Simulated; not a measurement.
Values are calculated unless marked as measured or tabulated.
The bohrium ion Bh6+, 101 electrons, occupied as [Rn] 5f14 6f1 (not the ground configuration). Level of theory: scalar-relativistic Kohn-Sham, SCAN, spin-unpolarised, spherical densities, finite nucleus; meta-GGA in the generalised Kohn-Sham scheme; Fermi nuclear charge, rms radius 5.97 fm (estimated from 0.836 A^(1/3) + 0.57 fm) (a radial shooting solver on a logarithmic mesh with Libxc functionals).

Normalised radial functions P(r) = r R(r), r in bohr:

```
   r/bohr * 5s, o 6s (the largest magnitude, 1.43, reaches the edge; | marks zero, & curves that meet)
0.0005458                             | o *
 0.000875                             | o  *
 0.001392                             |  o  *
 0.002213                             |  o   *
 0.003548                             |  o   *
 0.005643                             |  o  *
 0.008975                             |o *
  0.01427                          *o |
  0.02288                    *    o   |
  0.03639                     *   o   |
  0.05788                             |  o  *
   0.0928                             |     o      *
   0.1476                    *   o    |
   0.2347             *         o     |
   0.3733                             |           o           *
   0.5985                           o |                          *
   0.9519      o                      |    *
    1.514                 o           *
    2.427                            o*
     3.86                             &
    6.139                             &
```

5s: eigenvalue -690.02 eV, 4 radial nodes at r = 0.0113, 0.0490, 0.128, 0.289 bohr, <r> = 0.497 bohr, 90 % of the charge inside 0.699 bohr. 6s: eigenvalue -171.73 eV, 5 radial nodes at r = 0.0113, 0.0488, 0.127, 0.276, 0.578 bohr, <r> = 1.05 bohr, 90 % of the charge inside 1.47 bohr.

Timing: the calculation behind this took 0.19 s on one thread (processor not recorded).
